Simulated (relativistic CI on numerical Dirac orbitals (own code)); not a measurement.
**Line list: Electric-dipole lines, Cm XVII**

These numbers are calculated, not measured: Dirac-Coulomb-Breit CI, separate exchange-only KLI orbitals for each configuration, model QED, unscaled Slater integrals (own radial code, finite nucleus).

CI space (outside the closed core [Kr] 4d10 4f14 5s2): 5p⁶5d¹⁰6s², 5p⁶5d¹⁰6s6p, 5p⁶5d¹⁰6s5f, 5p⁶5d¹⁰6s6d, 5p⁶5d⁹6s²5f, 5p⁶5d¹⁰6s6f, 5p⁶5d¹⁰5f6d, 5p⁶5d¹⁰6p6d, 5p⁶5d¹⁰6s6g, 5p⁶5d¹⁰6s7s, 5p⁶5d¹⁰5f5g, 5p⁶5d¹⁰5g6p, 5p⁶5d¹⁰6s5g, 5p⁶5d⁹6s²5g, 5p⁶5d⁹6s²6p, 5p⁶5d¹⁰6s7p, 5p⁵5d¹⁰6s²5f, 5p⁶5d¹⁰5f6g, 5p⁶5d¹⁰6s7d, 5p⁶5d¹⁰5f², 5p⁶5d⁹5f³, 5p⁶5d¹⁰6p², 5p⁶5d⁹5f6p², 5p⁶5d¹⁰5f6p, 5p⁶5d⁹5f²6p, 5p⁶5d¹⁰6d², 5p⁶5d⁹5f6d², 5p⁶5d¹⁰5g², 5p⁶5d⁹5f5g², 5p⁶5d¹⁰6f², 5p⁶5d⁹5f6f². Double excitations out of closed p, d and f shells are left out; levels of such configurations are missing from the list, as are those of other unlisted configurations, and high levels can miss mixing partners. Some configurations lack a partner that the ground configuration has and come out too high, among them 5p⁶5d⁹6s²5g, 5p⁶5d⁹6s²6p, 5p⁵5d¹⁰6s²5f.

```tsv
λ vac (Å)	Lower	Upper	A (s⁻¹)	log gf	S velocity/length
74.044	5p⁶5d¹⁰6s² ¹S0 [1]	5p⁶5d⁹6s²5f ¹P°1 [151]	7.06e+12	1.24	0.54
110.34	5p⁶5d¹⁰6s5f ³F°2 [4]	5p⁶5d¹⁰6s5g ³G3 [89]	5.48e+11	0.85	0.89
110.80	5p⁶5d¹⁰6s5f ³F°3 [5]	5p⁶5d¹⁰6s5g ³G4 [88]	4.58e+11	0.88	0.89
111.96	5p⁶5d¹⁰6s5f ¹F°3 [7]	5p⁶5d¹⁰6s5g ¹G4 [96]	4.93e+11	0.92	0.90
112.41	5p⁶5d¹⁰6s5f ³F°4 [6]	5p⁶5d¹⁰6s5g ³G5 [87]	5.80e+11	1.08	0.89
115.55	5p⁶5d¹⁰5f² ¹I6 [25]	5p⁶5d¹⁰5f5g ¹K°7 [152]	3.75e+11	1.05	0.73
116.68	5p⁶5d¹⁰5f² ³H4 [11]	5p⁶5d¹⁰5f5g ³I°5 [127]	2.38e+11	0.73	0.74
116.96	5p⁶5d¹⁰5f² ¹G4 [14]	5p⁶5d¹⁰5f5g ³H°5 [134]	1.55e+11	0.54	0.73
116.99	5p⁶5d¹⁰5f² ³H5 [15]	5p⁶5d¹⁰5f5g ³I°6 [137]	2.16e+11	0.76	0.73
117.84	5p⁶5d¹⁰5f² ³H6 [19]	5p⁶5d¹⁰5f5g ³I°7 [139]	2.75e+11	0.93	0.72
181.01	5p⁶5d¹⁰6s6p ³P°0 [2]	5p⁶5d¹⁰6s6d ³D1 [38]	1.01e+11	0.17	0.92
183.83	5p⁶5d¹⁰6s6p ³P°1 [3]	5p⁶5d¹⁰6s6d ³D2 [39]	1.62e+11	0.61	0.97
196.10	5p⁶5d¹⁰5f6p ³G3 [10]	5p⁶5d¹⁰5f6d ³H°4 [46]	8.57e+10	0.65	0.73
230.16	5p⁶5d¹⁰6s6p ¹P°1 [9]	5p⁶5d¹⁰6p² ¹D2 [42]	1.51e+11	0.78	1.18
232.99	5p⁶5d¹⁰6s6d ³D2 [39]	5p⁶5d¹⁰6s6f ³F°3 [107]	1.75e+11	1.00	0.89
237.34	5p⁶5d¹⁰6s5f ³F°4 [6]	5p⁶5d¹⁰5f6p ³G5 [34]	4.90e+10	0.66	1.48
237.55	5p⁶5d¹⁰6s5f ³F°3 [5]	5p⁶5d¹⁰5f6p ³G4 [31]	4.26e+10	0.51	1.50
241.00	5p⁶5d¹⁰6s6d ³D3 [40]	5p⁶5d¹⁰6s6f ³F°4 [108]	1.96e+11	1.19	0.91
246.35	5p⁶5d¹⁰6s² ¹S0 [1]	5p⁶5d¹⁰6s6p ¹P°1 [9]	6.19e+10	0.23	0.63
252.75	5p⁶5d¹⁰6s6p ³P°2 [8]	5p⁶5d¹⁰6s6d ³D3 [40]	8.48e+10	0.75	0.91
```

Terms are leading LS components. Brackets give the number of a level in order of energy, since labels repeat. The list gives strong lines, with weight on those to low levels, among the lowest 400 of 5440 levels, so that lines to higher ones, which can be the strongest, are missing. Levels whose partners in the same complex of configurations lie outside the list can be far off, and so can their lines. Rates are taken at the computed energies, electric ones in the length gauge. A velocity-to-length ratio far from 1 marks an uncertain rate.

At this charge transitions that keep the count of f electrons are usually good to a few per cent. Terms inside the open d or f shell come out 10 to 20 % too wide with unscaled integrals. Levels that differ in their count of f electrons can be misplaced by several ten thousand cm⁻¹, since the correlation energy of f electrons is missing or only estimated; rates across such gaps can be off by orders of magnitude.

**Question.** From the table, what is the radiative lifetime of 5p⁶5d⁹6s²5f ¹P°1?

**Answer.** The listed rates from this level add up to about 7.06e+12 s⁻¹, 100 % of its decay; with all channels τ = 1.41e-13 s.

LS names give the leading component of a level, which can be under half, so a name can repeat, a term be missing and a line seem to break the LS rules.

Time and hardware: the calculation behind this took 11 s of wall time on one thread of Intel Xeon 6975P-C (Granite Rapids). The host was shared, so the time is rough.
